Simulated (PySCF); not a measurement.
How methods differ on the ionisation energy of Db(89+)

Db(89+) [Ne] 3s2 3p4 (3P) → Db(90+) [Ne] 3s2 3p3 (4S), as a difference of total energies. All numbers are calculated (PySCF 2.14, the spin-free X2C one-electron Hamiltonian (Gaussian nucleus), in an even-tempered Gaussian basis (16 s from 35 bohr⁻², ratio 2.5; 13 p from 45 bohr⁻², ratio 2.5; 4 d from 180 bohr⁻², ratio 2.7; 4 f from 260 bohr⁻², ratio 2.7)). Correlated levels: outer shells: 1s2 frozen; virtual orbitals above 40 to 60 times the deepest correlated orbital energy dropped. The calculations carry no spin-orbit coupling.

```csv
method,ionisation energy (eV)
UHF,14249.1
LDA,14250.5
PBE,14253.8
PBE0,14253.1
r2SCAN,14253.3
BP86,14256.3
M06,14250.9
MP2 (outer shells),14250.6
SCS-MP2 (outer shells),14250.7
```

Spin-orbit coupling is strong in these open shells (close to jj coupling). The scalar numbers leave it out and a first-order estimate fails, so it can dominate the gap to the real levels.

The ground level that NIST lists for one species does not belong to the high-spin term computed here, so part of any gap is the choice of state.

Breit and QED terms and the two-electron picture change are absent.

For comparison: 13700 ± 300 eV (theoretical estimate listed by NIST; NIST Atomic Spectra Database, ionization energies).
